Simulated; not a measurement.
Ideal-gas functions of `BrC1=N[SiH2]1` at 400 K and 1 bar, from a frequency run at PBE0-D4/def2-TZVP.

Molar mass 136.02 g/mol, point group Cs (symmetry number 1), electronic degeneracy 1, moments of inertia 26.599, 329.698, 350.06 u Å². Harmonic wavenumbers (cm⁻¹, unscaled): 249, 288, 370, 549, 620, 660, 714, 962, 1045, 1630, 2271, 2294.

Use S(trans) = R[1.5 ln M + 2.5 ln T − 1.1517]; rotational temperatures θ = 24.2544 K / I; S(rot) = R[ln(√π/σ · √(T³/θAθBθC)) + 1.5]; for each mode x = 1.438777 ν̃/T, S = R[x/(eˣ − 1) − ln(1 − e⁻ˣ)] and H = RT x/(eˣ − 1); 1 cm⁻¹ = 0.0119627 kJ/mol; R = 8.31446 J/(mol·K).

Problem. By hand: the entropy, in J/(mol·K).

Solution. Translation 176.2. Rotation: θ = 0.9119, 0.0736, 0.0693 K, giving 114.3. Vibration, mode by mode: 9.50, 8.38, 6.53, 3.89, 3.18, 2.84, 2.44, 1.20, 0.94, 0.16, 0.02, 0.02, in all 39.1. Electronic 0.0. Sum 329.6 J/(mol·K).

Problem. By hand: H − E and G − E in kJ/mol, counted from the electronic energy.

Solution. Zero-point energy ½ × 11652 × 0.0119627 = 69.7; thermal vibration 9.8; translation, rotation and pV give 4 RT = 13.3. H − E = 92.8 kJ/mol, and G − E = 92.8 − 400 × 329.6/1000 = -39.0 kJ/mol.

Vibration gives 12 % of the entropy.

Wall-clock times of runs on this molecule (6 atoms): PBE0-D4/def2-TZVP relaxation, 30 s; PBE0-D4/def2-TZVP vibrational analysis, 1.9 min. They ran on 2 threads of Arm Neoverse V1. The hosts were shared with other jobs. The program was a development build.
